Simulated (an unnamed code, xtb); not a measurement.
**C5H5F3S: 7 structures ranked**

7 gas-phase structures of C5H5F3S, from a drawn sample of its isomers (lower ones may exist). Each was relaxed with GFN2-xTB; where two conformers were screened, the lower at r2SCAN-D4/def2-SVP is listed:

A. `F[C@@H]1[C@H](F)C=CS[C@@H]1F`, a singlet
B. `FC(F)(F)C1=CSCC1`, a singlet
C. `F[C@@H]1[C@H](F)C=CS[C@H]1F`, a singlet
D. `FC(F)=C(F)C1CSC1`, a singlet
E. `F[C@@H]1CC(F)(F)CC1=S`, a singlet
F. `FC(F)(F)[C@@H]1CCC1=S`, a singlet
G. `C=C(C(C)=S)C(F)(F)F`, a singlet

**Question.** Estimate their order in r2SCAN-D4/def2-SVP energy at these geometries, lowest first.

**Answer.** Calculated order at r2SCAN-D4/def2-SVP: B (0.000), E (0.489), G (0.701), F (0.708), C (1.062), A (1.240), D (1.897) eV. Less than 1 kcal/mol parts G and F, so the order within that pair means little.

Energies above the lowest of each column, in eV; the last columns are at PBE0-D3(BJ)/def2-SVP geometries and were run for some of them only (a dash: not run or not comparable):

| structure | GFN2-xTB | HF/STO-3G | r2SCAN-D4/def2-SVP | PBE0-D3(BJ)/def2-SVP | CCSD(T)/def2-SVP + ΔMP2/def2-TZVPP |
| --- | --- | --- | --- | --- | --- |
| B | 0.000 | 0.000 | 0.000 | 0.000 | 0.000 |
| E | 0.088 | 0.625 | 0.489 | 0.457 | 0.433 |
| G | 0.936 | 2.224 | 0.701 | 0.814 | – |
| F | 0.564 | 1.204 | 0.708 | 0.712 | 0.806 |
| C | 0.659 | 0.974 | 1.062 | – | – |
| A | 0.854 | 1.081 | 1.240 | – | – |
| D | 1.225 | 1.372 | 1.897 | – | – |

Every level run on B puts it lowest or level with the lowest. Flexible structures stand in one conformer each, not always the lowest. Frequencies (GFN2-xTB) were run for B, E, F alone. The ΔMP2 step shifts differences by up to 0.162 eV, which makes them less sure. ΔMP2 is the change of the MP2 energy from the smaller to the larger basis.

Over these structures GFN2-xTB departs from r2SCAN-D4/def2-SVP by 0.243 eV on average once a common shift is removed. The r2SCAN-D4/def2-SVP energy: about 2.6 s on a shared host (unnamed code).

Hardware for the timed runs behind this: 4 threads of Arm Neoverse V1. The machines were shared with other jobs. The unnamed code was a development build.
